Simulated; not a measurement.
The numbers below are computed, except where a source is named.
The nickel ion Ni4+, configuration [Ar] 3d6. Code: a radial shooting solver on a logarithmic mesh with Libxc functionals. Model: non-relativistic Kohn-Sham, LDA (Slater exchange, VWN5 correlation), spin-polarised, spherical densities, point nucleus; open shells are filled with parallel spins first.

Unscreened Slater integrals over Kohn-Sham orbitals (eV). They are taken over the spin-up orbitals. Empty in this configuration: 4s.

integral     value
F0(3d,3d)   30.134
F2(3d,3d)   14.290
F4(3d,3d)   8.9598
F0(3d,3p)   31.082
F2(3d,3p)   14.907
G1(3d,3p)   18.270
G3(3d,3p)   11.222
F0(3d,3s)   31.489
G2(3d,3s)   13.911
F0(3d,4s)   15.725
G2(3d,4s)   1.7451
F0(3p,3p)   32.345
F2(3p,3p)   16.218
F0(3p,3s)   32.761
G1(3p,3s)   21.697
F0(3p,4s)   15.903
G1(3p,4s)   1.2872
F0(3s,3s)   33.220
F0(3s,4s)   15.955
G0(3s,4s)  0.94562
F0(4s,4s)   12.576

Derived for the open shells (J is the average intra-shell exchange parameter used in DFT+U). 3d: Racah B = F2/49 - 5 F4/441 = 0.1900 eV, C = 35 F4/441 = 0.7111 eV, C/B = 3.74, F4/F2 = 0.627, J = (F2 + F4)/14 = 1.661 eV.

Time and hardware: the run behind this took 0.19 s (wall time) on one thread (processor not recorded).
